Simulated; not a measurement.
Reaction (redistribution): `[SiH3][NH][GeH3]` + `CO[SiH2][SnH3]` → `CO[SiH2][GeH3]` + `[SiH3][NH][SnH3]`

Calculated with an electronic-structure code (gas phase, PBE0-D4/def2-TZVP geometries, no zero-point term in ΔE). CCSD(T)/CBS adds triple-zeta CCSD(T) − MP2 to the extrapolated MP2 energy (def2 sets, frozen cores). Functionals use def2-TZVPP. B3LYP here is the variant with VWN-RPA as its local correlation; programs differ in this. Elements past krypton have def2 core potentials. For Ge, Sn outer-core shells are correlated without core-valence functions, which leaves a few kJ/mol of doubt a bond. Scalar relativity is left out up to krypton. One conformer a species, not always the lowest.

(1) Is it downhill or uphill in electronic energy at CCSD(T)/CBS, and by how much? (Best estimate.)

(2) What do these levels give: PBE-D4, B3LYP-D4, ωB97M-V, B2PLYP, PBE, PBE0, MP2/def2-TZVPP, SCS-MP2/def2-TZVPP, CCSD/def2-TZVPP, SCS-MP2/def2-QZVPP, HF/CBS(def2), CCSD/CBS(def2)? (An estimate is asked.)

Largest T1 diagnostic among the species: 0.013.

Answers

(1) Computed: Uphill: ΔE = +11.4 kJ/mol.

(2) Computed: PBE-D4 13.0, B3LYP-D4 13.7, ωB97M-V 14.1, B2PLYP 14.0, PBE 13.0, PBE0 14.9, MP2/def2-TZVPP 15.6, SCS-MP2/def2-TZVPP 14.8, CCSD/def2-TZVPP 14.3, SCS-MP2/def2-QZVPP 13.8, HF/CBS(def2) 16.5, CCSD/CBS(def2) 12.2 kJ/mol.

Wall times of runs on species here (10 to 12 atoms): PBE-D4/def2-TZVPP single point (4 runs), 2.4 to 3.9 s each; CCSD(T)/def2-TZVPP single point (4 runs), 81 s to 3.8 min each. They ran on 2 to 4 threads of Arm Neoverse V1 or Arm Neoverse V2 (where recorded). Some hosts were shared with other jobs. The program was a development build.
